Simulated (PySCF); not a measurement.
Intended: silver atom (Ag), doublet (core potentials on Ag), CASSCF(7,8)/def2-SVP in PySCF.

Here is a job for PySCF.
```python
from pyscf import gto, scf, mcscf
import numpy

mol = gto.Mole()
mol.atom = '''
    Ag    0.00000000    0.00000000    0.00000000
'''
mol.basis = 'def2-svp'
mol.ecp = {'Ag': 'def2-svp'}
mol.spin = 1
mol.verbose = 4
mol.build()

mf = scf.ROHF(mol)
mf.kernel()
mc = mcscf.CASSCF(mf, 32, 7)
mc.fix_spin_(ss=0.75)
mc.kernel()
occ = numpy.linalg.eigvalsh(mc.fcisolver.make_rdm1(mc.ci, mc.ncas, mc.nelecas))[::-1]
ss = mc.fcisolver.spin_square(mc.ci, mc.ncas, mc.nelecas)[0]
print('natural occupations', occ.round(4), ' <S^2>', round(ss, 4))
```

The log (banner, timings and long lists left out):

```
number of NR pGTOs = 57
number of NR cGTOs = 31
basis = def2-svp
ecp = {'Ag': 'def2-svp'}

******** <class 'pyscf.scf.rohf.ROHF'> ********
method = ROHF
initial guess = minao
damping factor = 0
level_shift factor = 0
DIIS = <class 'pyscf.scf.diis.CDIIS'>
diis_start_cycle = 1
diis_space = 8
diis_damp = 0
SCF conv_tol = 1e-09
SCF conv_tol_grad = None
SCF max_cycles = 50
direct_scf = True
direct_scf_tol = 1e-13
num. doubly occ = 9  num. singly occ = 1
Set gradient conv threshold to 3.16228e-05
init E= -133.109490496451
  HOMO = -0.646288558175602  LUMO = -0.317161138283846  gap/eV = 8.95601
cycle= 1 E= -145.759867100161  delta_E= -12.7  |g|= 1.13  |ddm|= 2.26
  HOMO = -0.0234556604875102  LUMO = 0.088245319700596  gap/eV = 3.03954
cycle= 2 E= -145.963680010466  delta_E= -0.204  |g|= 0.767  |ddm|= 2.08
  HOMO = -0.101220814158103  LUMO = 0.0662524630523833  gap/eV = 4.55718
cycle= 3 E= -146.083411494048  delta_E= -0.12  |g|= 0.0229  |ddm|= 0.628
  HOMO = -0.105822451050671  LUMO = 0.0656874993785795  gap/eV = 4.66702
cycle= 4 E= -146.083549390132  delta_E= -0.000138  |g|= 0.000909  |ddm|= 0.027
  HOMO = -0.105190201780763  LUMO = 0.0660165180016681  gap/eV = 4.65877
cycle= 5 E= -146.08354999832  delta_E= -6.08e-07  |g|= 0.000156  |ddm|= 0.00472
  HOMO = -0.105134007326892  LUMO = 0.0660552536121506  gap/eV = 4.65830
cycle= 6 E= -146.083550026114  delta_E= -2.78e-08  |g|= 1.1e-05  |ddm|= 0.00112
  HOMO = -0.105126867916287  LUMO = 0.0660583893939069  gap/eV = 4.65819
cycle= 7 E= -146.083550026165  delta_E= -5.03e-11  |g|= 4.06e-07  |ddm|= 2.9e-05
  HOMO = -0.10512670243113  LUMO = 0.0660585041466573  gap/eV = 4.65819
Extra cycle  E= -146.083550026165  delta_E= -1.71e-13  |g|= 1.46e-07  |ddm|= 2.48e-06
converged SCF energy = -146.083550026165
Traceback (most recent call last):
  File "input.py", line 18, in <module>
    mc.kernel()
  File "site-packages/pyscf/mcscf/mc1step.py", line 870, in kernel
  File "site-packages/pyscf/mcscf/casci.py", line 878, in check_sanity
AssertionError
```

Task: What went wrong, and how is it mended?

Result: The active space reaches past the basis. The run stops with an error: `AssertionError`. Mend: 8 orbitals.
```diff
 mf.kernel()
-mc = mcscf.CASSCF(mf, 32, 7)
+mc = mcscf.CASSCF(mf, 8, 7)
 mc.fix_spin_(ss=0.75)
```
The mended run converges to -146.13354 Eh. With 7 active electrons, only three of the five degenerate 4d orbitals are active beside 5s, so this energy belongs to a solution that breaks the atom's spherical symmetry; a balanced active space would take in the whole 4d shell.
